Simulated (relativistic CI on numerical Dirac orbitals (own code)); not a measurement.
## What each ingredient does to the levels of Ac85+

Base calculation: Dirac-Coulomb-Breit CI, separate exchange-only KLI orbitals for each configuration, model QED (radiative potential, 1s self-energy scaled to tabulated hydrogen-like ionisation energies), unscaled Slater integrals.

Configuration list (outside the closed core 1s2): 2s², 2s2p, 2p², 2p3s, 2p3p, 2s3s, 2s3p, 2s3d, 2s4s, 2s4p, 2s4d, 2s4f, 2s5s, 2s5p, 3s², 2s5d, 2s5f, 2s5g, 3s3p, 3p². Levels of other configurations are missing.

Variants: (1) P86 correlation estimate; (2) one mean potential for all configurations; (3) only the first 3 configurations. Shifts of the energy above 2s² ¹S0, in eV, for the lowest level and the first level of each name with at least 55 % of one term (blank where a level changes its place among those of its configuration and J or its character, or is not in the variant):

| Level | Base | Δ(1) | Δ(2) | Δ(3) |
| --- | --- | --- | --- | --- |
| 2s² ¹S0 | 0.0 | 0.0 | 0.0 | 0.0 |
| 2s2p ³P°0 | 246.0 | -0.2 | +0.2 | +0.1 |
| 2s2p ³P°1 | 285.7 | -0.2 | +0.2 | +0.2 |
| 2p² ³P0 | 675.1 | -0.5 | +0.9 | +0.6 |
| 2s2p ³P°2 | 3757.0 | -0.2 | +0.2 | -0.2 |
| 2s2p ¹P°1 | 3873.8 | -0.2 | +0.2 | -0.1 |
| 2p² ³P1 | 4127.8 | -0.5 | +0.7 | -0.1 |
| 2p² ¹D2 | 4144.7 | -0.5 | +0.7 | +0.2 |
| 2p² ³P2 | 7658.5 | -0.5 | +0.5 | -0.1 |
| 2p² ¹S0 | 7746.5 | -0.5 | +0.5 | 0.0 |
| 2s3s ³S1 | 17077.8 | +1.0 | -0.6 |  |
| 2s3s ¹S0 | 17126.0 | +1.0 | -0.3 |  |
| 2s3p ³P°1 | 17187.2 | +1.0 | -0.4 |  |
| 2s3p ³P°0 | 17189.1 | +1.0 | -0.4 |  |

At this charge energies of transitions that change n are usually good to better than 1 %, and those within a shell (Δn = 0) to a few per cent.

Ionisation energy from the two ground configurations alone: base 29852.3 eV. The NIST ASD value (theoretical) is 29850 eV.

LS names give the leading component of a level, which can be under half, so a name can repeat, a term be missing and a line seem to break the LS rules.

Time and hardware: 4 timed runs behind this took 0.11 to 2 s of wall time each, on one thread (processor not recorded).
